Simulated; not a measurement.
Reactions of C$_{2}$H$_{7}$ClO$_{2}$Sn, SMILES `C[O][SnH]([Cl])[O]C`.

Calculated with an electronic-structure code (gas phase, PBE0-D4/def2-TZVP geometries, no zero-point term in ΔE). CBS: MP2 limit from def2 TZ/QZ plus the TZ coupled-cluster correction, frozen cores. This one scheme is used for every species. Elements past krypton have def2 core potentials. For Sn, V outer-core shells are correlated without core-valence functions, which leaves a few kJ/mol of doubt a bond. Scalar relativity is left out up to krypton. One conformer a species, not always the lowest.

| reaction | HF/CBS(def2) (eV) |
| --- | --- |
| `C[O][SnH]([Cl])[O]C` + BH₃ → `[BH2][SnH]([Cl])[O]C` + CH₃OH | 0.32 |
| `C[O][SnH]([Cl])[O]C` + `C[S][Sn][SH]` → `C[S][Sn][S]C` + `C[O][SnH]([OH])[Cl]` | -0.05 |
| `C[O][SnH]([Cl])[O]C` + `C#CN` → `C#CNC` + `C[O][SnH]([OH])[Cl]` | -0.28 |
| `C[O][SnH]([Cl])[O]C` + `[NH]=[V]([NH2])([NH2])[NH2]` → `C[O][SnH]([NH2])[O]C` + `[NH]=[V]([NH2])([NH2])[Cl]` | 0.08 |
| `C[O][SnH]([Cl])[O]C` + `C[S][Zn][SH]` → `C[S][Zn][S]C` + `C[O][SnH]([OH])[Cl]` | -0.21 |
| `C[O][SnH]([Cl])[O]C` + `C#CCO` → `C#CCOC` + `C[O][SnH]([OH])[Cl]` | -0.15 |

Give the CCSD(T)/CBS values in the same order. (An estimate is asked.)

The program gave: 0.29, -0.23, -0.29, 0.01, -0.32, -0.12 eV.

Largest T1 diagnostic: 0.032, for `[NH]=[V]([NH2])([NH2])[NH2]`, so its coupled-cluster energy is less sure.

Wall-clock times of runs on species here: PBE0-D4/def2-TZVP vibrational analysis (11 runs), 3.5 s to 3.1 min each. They ran on 2 to 4 threads of various AMD EPYC and Arm Neoverse processors (where recorded), plus one NVIDIA H100 GPU for 3 of the runs. Some shared hosts and GPUs; development build.
